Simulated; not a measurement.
Polarisabilities and homonuclear dispersion coefficients (atomic units). Level of theory: non-relativistic Kohn-Sham, LB94 model potential, spin-polarised, spherical densities, point nucleus; open shells are filled with parallel spins first (spin-orbit coupling, left out, can overturn this in heavy ions) (a radial shooting solver on a logarithmic mesh with Libxc functionals). Response by self-consistent Sternheimer equations with the Hartree and adiabatic LDA kernel. For heavy and open-shell atoms this level of theory can miss by tens of per cent. "Uncoupled" leaves out the induced potential. Quadrupole and octupole values are given only where no p, d or f shell is open. The Sternheimer factor gamma scales a distant field gradient at the nucleus by 1 - gamma.

\begin{tabular}{lrrrrrrrrr}
species & configuration & alpha1 (bohr^3) & alpha1, uncoupled & alpha2 (bohr^5) & alpha3 (bohr^7) & C6 & C8 & Sternheimer gamma & recommended alpha1 \\ \hline
Hg+ & [Xe] 4f14 5d10 6s1 & 22.57 & 38.12 & 110.6 & 1157 & 152.2 & 4238 & -46.0 & - \\
Kr+ & [Ar] 3d10 4s2 4p5 & 10.76 & 16.90 & - & - & 66.09 & - & - & - \\
Ga+ & [Ar] 3d10 4s2 & 15.24 & 26.92 & 61.98 & 464.1 & 71.72 & 1748 & -6.82 & - \\
Lu & [Xe] 4f14 5d1 6s2 & 111.2 & 213.6 & - & - & 1463 & - & - & 137 +/- 7 \\
Nd & [Xe] 4f4 6s2 & 182.7 & 343.4 & - & - & 2937 & - & - & 208 +/- 20 \\
Fm & [Rn] 5f12 7s2 & 169.6 & 316.2 & - & - & 2643 & - & - & 113 +/- 20 \\
Fr & [Rn] 7s1 & 323.8 & 403.4 & 23460 & 321500 & 5246 & 1050000 & 204 & 317.8 +/- 2.4 \\
Nd+ & [Xe] 4f4 6s1 & 87.52 & 120.9 & - & - & 794.6 & - & - & - \\
\end{tabular}

Recommended values: Schwerdtfeger and Nagle, table of static dipole polarisabilities (2023 update), measured or computed.

Beside tabulated values, note that relativity, absent from the non-relativistic runs, is large for the heavy elements.

Timing: 8 timed runs behind this took 0.56 to 2 s of wall time each (median 1.4 s), on one thread (processor not recorded).
